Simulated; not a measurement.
Geometry optimisation, RKS PBE/def2-SVP.

input.yaml

```yaml
crystal:
  periodic: [false, false, false]
  atoms:
    - { symbol: Ge, position_ang: [-0.022837, -0.055986, 0.134557] }
    - { symbol: H, position_ang: [0.331169, -0.11238, 1.6255] }
    - { symbol: O, position_ang: [1.726294, 0.066479, -0.150452] }
    - { symbol: H, position_ang: [2.214265, -0.585309, 0.376426] }
    - { symbol: C, position_ang: [-0.813882, 1.596821, -0.539367] }
    - { symbol: H, position_ang: [-1.915955, 1.521122, -0.597475] }
    - { symbol: H, position_ang: [-0.541347, 2.454633, 0.101308] }
    - { symbol: H, position_ang: [-0.416348, 1.779744, -1.557191] }
    - { symbol: C, position_ang: [-0.867346, -1.665862, -0.626758] }
    - { symbol: H, position_ang: [-1.555013, -2.139335, 0.100732] }
    - { symbol: H, position_ang: [-1.439825, -1.408053, -1.537628] }
    - { symbol: H, position_ang: [-0.087876, -2.403875, -0.897152] }
basis:
  gaussian: { orbitals: def2-SVP }
hamiltonian:
  xc: pbe
relax:
  f_tol: 0.03
  max_steps: 50
```

Run as:

```bash
$ dft run input.yaml --threads 4 --pin off --max-ram 5120MiB --backend cpu --events-out ev --progress --plain --runs-dir out
```

Task: Where does it end, and by what steps?

Result: The forces met the threshold. After 14 steps the energy has fallen by 0.433 eV; H11 moved furthest, 0.74 Å.

```tsv
step	energy less start (eV)	largest force component (eV/Å)	accepted
0	0.0000	1.477	yes
1	-0.3285	0.481	yes
2	-0.3909	0.252	yes
3	-0.3880	0.426	no
4	-0.4057	0.097	yes
5	-0.4126	0.164	yes
6	-0.4191	0.211	yes
7	-0.4214	0.247	yes
8	-0.3899	0.659	no
9	-0.4293	0.037	yes
10	-0.4316	0.054	yes
11	-0.4313	0.153	no
12	-0.4322	0.031	yes
13	-0.4326	0.038	yes
14	-0.4327	0.017	yes
```

```xyz
12
Properties=species:S:1:pos:R:3
Ge 0.022 -0.053 0.186
H -0.022 -0.168 1.746
O 1.744 0.137 -0.351
H 2.293 -0.595 -0.018
C -0.839 1.587 -0.441
H -1.918 1.584 -0.187
H -0.366 2.472 0.027
H -0.732 1.669 -1.540
C -0.772 -1.660 -0.627
H -1.829 -1.767 -0.307
H -0.743 -1.582 -1.733
H -0.226 -2.575 -0.324
```

The run took 15 s on 4 threads of Intel(R) Xeon(R) Platinum 8488C (Sapphire Rapids), with other jobs on the host, peak memory 0.18 GiB.
